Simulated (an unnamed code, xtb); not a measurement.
## Two isomers of C3H11PSi2

We compare a, `C[C@@H]1[SiH2]C[Si@H]1P`, a singlet, with b, `[SiH3][Si]1(P)CCC1`, a singlet. Both are isolated molecules in the gas phase, relaxed with B3LYP/def2-SVP; the shapes shown needn't be the lowest conformers.

a (Å):

```xyz
17

C     1.8228   -0.6720    1.9552
C     0.6568   -0.4499    0.9875
C    -0.7264   -1.2767   -1.2115
P     0.9789    1.7895   -1.7583
Si   -0.6531   -1.8087    0.6243
Si    0.9130   -0.3370   -0.9144
H     2.5210    0.1825    1.9631
H     2.4077   -1.5668    1.6862
H     1.4746   -0.8119    2.9929
H     0.0858    0.4535    1.2799
H    -0.0877   -3.1828    0.7868
H    -1.9319   -1.7249    1.3954
H    -0.7353   -2.0635   -1.9797
H    -1.5686   -0.5910   -1.4046
H     2.0884   -1.1581   -1.3447
H     1.3288    1.3699   -3.0805
H     2.3390    2.0102   -1.3722
```

b (Å):

```yaml
atoms:
  - { symbol: C, position_ang: [2.8088, 0.3145, 1.4890] }
  - { symbol: C, position_ang: [3.1745, 1.8291, 1.3818] }
  - { symbol: C, position_ang: [1.7765, 2.4618, 1.0915] }
  - { symbol: P, position_ang: [-0.7503, -0.0497, 1.4419] }
  - { symbol: Si, position_ang: [1.3401, 0.3584, -1.8075] }
  - { symbol: Si, position_ang: [1.2060, 0.7232, 0.5203] }
  - { symbol: H, position_ang: [2.6265, 0.8784, -2.3671] }
  - { symbol: H, position_ang: [0.2136, 1.0472, -2.5093] }
  - { symbol: H, position_ang: [1.2550, -1.1028, -2.1126] }
  - { symbol: H, position_ang: [-0.6807, -1.3255, 0.7973] }
  - { symbol: H, position_ang: [-1.5868, 0.5134, 0.4265] }
  - { symbol: H, position_ang: [3.5516, -0.3936, 1.0933] }
  - { symbol: H, position_ang: [2.5769, 0.0251, 2.5274] }
  - { symbol: H, position_ang: [3.6841, 2.2386, 2.2710] }
  - { symbol: H, position_ang: [3.8472, 1.9936, 0.5240] }
  - { symbol: H, position_ang: [1.7656, 3.3217, 0.4057] }
  - { symbol: H, position_ang: [1.2632, 2.7573, 2.0217] }
```

Problem. Estimate which is lower in electronic energy at CCSD(T)/def2-SVP + ΔMP2/def2-TZVPP, and by roughly how much.

Solution. The CCSD(T)/def2-SVP + ΔMP2/def2-TZVPP calculation puts structure a lower, by 14.3 kcal/mol.

How the difference moves with the method:

```json
{"level": "GFN2-xTB", "geometry": "GFN2-xTB", "E(b) − E(a) (kcal/mol)": "−1.8", "departure from the last row (kcal/mol)": "−16.1", "job, with rough time for the two": "optimisation"}
{"level": "HF/STO-3G", "geometry": "GFN2-xTB", "E(b) − E(a) (kcal/mol)": "+6.5", "departure from the last row (kcal/mol)": "−7.9", "job, with rough time for the two": "single point, 0.58 s"}
{"level": "r2SCAN-D4/def2-SVP", "geometry": "GFN2-xTB", "E(b) − E(a) (kcal/mol)": "+12.0", "departure from the last row (kcal/mol)": "−2.3", "job, with rough time for the two": "single point, 5.8 s"}
{"level": "B3LYP/def2-SVP", "geometry": "B3LYP/def2-SVP", "E(b) − E(a) (kcal/mol)": "+11.9", "departure from the last row (kcal/mol)": "−2.5", "job, with rough time for the two": "optimisation, 91 s"}
{"level": "HF/def2-SVP", "geometry": "B3LYP/def2-SVP", "E(b) − E(a) (kcal/mol)": "+14.1", "departure from the last row (kcal/mol)": "−0.2", "job, with rough time for the two": "part of the CCSD(T) run"}
{"level": "MP2/def2-SVP", "geometry": "B3LYP/def2-SVP", "E(b) − E(a) (kcal/mol)": "+13.8", "departure from the last row (kcal/mol)": "−0.6", "job, with rough time for the two": "part of the CCSD(T) run"}
{"level": "CCSD(T)/def2-SVP", "geometry": "B3LYP/def2-SVP", "E(b) − E(a) (kcal/mol)": "+12.0", "departure from the last row (kcal/mol)": "−2.3", "job, with rough time for the two": "single point"}
{"level": "CCSD(T)/def2-SVP + ΔMP2/def2-TZVPP", "geometry": "B3LYP/def2-SVP", "E(b) − E(a) (kcal/mol)": "+14.3", "departure from the last row (kcal/mol)": "", "job, with rough time for the two": "single point, 77 s"}
```

As drawn, b has 1 Si–Si, 1 C–C in place of 2 C–Si.

GFN2-xTB puts the two in the other order. The largest departure from CCSD(T)/def2-SVP + ΔMP2/def2-TZVPP is that of GFN2-xTB, 16.1 kcal/mol. A small imaginary or near-zero mode remains, so no thermal terms are given. The last row adds to CCSD(T) the change of the MP2 difference between the two basis sets, here +2.3 kcal/mol.

The correlated steps freeze 18 core orbitals. Codes used: unnamed code, xtb 6.7.1; the last row on 4 threads of Arm Neoverse V1 on a shared host.

Wall times with 17 atoms in the input: unnamed code (10 runs), 0.24 to 54 s each. They ran on 4 threads of Arm Neoverse V1. The machines were shared, so the times are rough. The unnamed code was a development build.
